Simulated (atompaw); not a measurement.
# LDA (PW92) PAW (atompaw) dataset for Ac, scalar-relativistic all-electron reference.

Input for atompaw 4.2.0.5:

```
Ac 89
LDA-PW scalarrelativistic loggrid 2001 logderivrange -4 5 226
7 7 6 5 0 0
7 0 1
7 1 0
6 2 1
5 3 0
0 0 0
c
c
c
c
c
c
v
c
c
c
c
v
v
c
c
c
v
c
v
3
3.00 2.95 2.75 2.15
y
0.85
n
n
y
2.3
n
y
0.05
n
custom polynom2 7 10 vanderbiltortho sinc
4 0 troulliermartins
3.00
3.00
2.80
3.00
3.00
2.80
3.00
3.00
PWSCFOUT
UPFDX 0.0125d0 UPFXMIN -7.d0 UPFZMESH 89.d0
END
```

Command:

```bash
atompaw < Ac.input > Ac.log
```

Output (summary file):

```
Completed calculations for Ac (AE)

 Exchange-correlation type: LDA, Perdew-Wang correlation

 Radial integration grid is logarithmic
 r0 =   7.7773785E-05 h =   6.9218669E-03   n =      2001 rmax =   8.0000000E+01

 Scalar relativistic calculation

 AEatom converged in  31 iterations
   nz     =  89.00
   delta  =       2.312525599401E-14

 All Electron Orbital energies:
  n  l      occupancy      energy
  1  0      2.0000000E+00 -7.8680258E+03
  2  0      2.0000000E+00 -1.4529401E+03
  3  0      2.0000000E+00 -3.6261521E+02
  4  0      2.0000000E+00 -9.0360789E+01
  5  0      2.0000000E+00 -1.9753816E+01
  6  0      2.0000000E+00 -3.4306643E+00
  7  0      1.0000000E+00 -6.5579844E-01
  2  1      6.0000000E+00 -1.2200755E+03
  3  1      6.0000000E+00 -2.9744233E+02
  4  1      6.0000000E+00 -6.9050588E+01
  5  1      6.0000000E+00 -1.3302880E+01
  6  1      6.0000000E+00 -1.9148366E+00
  7  1      0.0000000E+00 -3.8832448E-01
  3  2      1.0000000E+01 -2.3806519E+02
  4  2      1.0000000E+01 -4.6663606E+01
  5  2      1.0000000E+01 -6.3254943E+00
  6  2      1.0000000E+00 -5.6140212E-01
  4  3      1.4000000E+01 -2.2560739E+01
  5  3      0.0000000E+00 -4.2729140E-01

 Total energy
   Total                    :   -51381.15090069501457

 ---
 Completed calculations for Ac (SC)

 Exchange-correlation type: LDA, Perdew-Wang correlation

 Radial integration grid is logarithmic
 r0 =   7.7773785E-05 h =   6.9218669E-03   n =      2001 rmax =   8.0000000E+01

 Scalar relativistic calculation

 SCatom converged in   4 iterations
   nz     =  89.00
   delta  =       6.095308662764E-14

 Valence Electron Orbital energies:
  n  l      occupancy      energy
   7  0      1.0000000E+00 -6.5579844E-01
   6  1      6.0000000E+00 -1.9148366E+00
   7  1      0.0000000E+00 -3.8832449E-01
   6  2      1.0000000E+00 -5.6140212E-01
   5  3      0.0000000E+00 -4.2729141E-01

 Total energy
   Total                    :   -51381.15090064732067
   Valence                  :     -891.01659320370857

 PAW parameters:
       lmax =            3
         rc =    3.0072825035512536
        irc =         1527
   rc_shape =    2.9659362621091394
    rc_vloc =    2.7675769937134005
    rc_core =    2.1571265738275387
   Vloc: Norm-conserving Troullier-Martins with l= 4;e=   0.0000E+00
   Projector type: improved polynomial pseudization + Vanderbilt ortho.
   Sinc^2 compensation charge shape zeroed at   2.9659E+00

 Number of basis functions     8
 No.   n  nodes  l      Energy         Cp coeff         Occ
  1    7    6    0   -0.6557984E+00  0.3877122E+02  0.1000000E+01
  2  999    7    0    0.8500000E+00  0.1533985E+01  0.0000000E+00
  3    6    4    1   -0.1914837E+01  0.1435628E+01  0.6000000E+01
  4    7    5    1   -0.3883245E+00  0.8567659E+01  0.0000000E+00
  5    6    3    2   -0.5614021E+00  0.7887268E+00  0.1000000E+01
  6  999    4    2    0.2300000E+01  0.4183223E+00  0.0000000E+00
  7    5    1    3   -0.4272914E+00  0.2121443E+01  0.0000000E+00
  8  999    2    3    0.5000000E-01 -0.3008391E+01  0.0000000E+00

 Eigenvalues of overlap operator (in the basis of projectors):
    1        1.73476085E-01
    2        1.50589681E+00
    3        4.27040556E+00
    4        7.28754189E+00
    5        9.87853085E+01
    6        3.33254665E+02
    7        3.50710721E+03
    8        1.88308542E+04

 Orbital leakage outside PAW augmentation regions
   orb  is_core?  %out_of_sphere
   1 0    T           0.00
   2 0    T           0.00
   3 0    T           0.00
   4 0    T           0.00
   5 0    T           0.00
   6 0    T           1.19
   7 0    F          79.41
   2 1    T           0.00
   3 1    T          -0.00
   4 1    T           0.00
   5 1    T           0.00
   6 1    F           7.14
   7 1    F          92.94
   3 2    T           0.00
   4 2    T           0.00
   5 2    T           0.01
   6 2    F          49.90
   4 3    T           0.00
   5 3    F          13.32

 Summary of PAW energies
   Total valence energy     :   -891.01659688551842
   Smooth energy            :      3.55852429553830
   One center               :   -894.57512118105672
   Smooth kinetic           :      5.26214409821757
   Vloc energy              :     -2.42704256774233
   Smooth exch-corr         :     -5.56728902177350
   One-center xc            :   -857.77754890627932
```

Note: ghost state, extra bound levels that the all-electron valence spectrum of the same l lacks: s at -62.8 eV. A true bound ghost makes a file unfit for plane-wave use.

The run took about 9.6 s on one core of a shared server CPU.
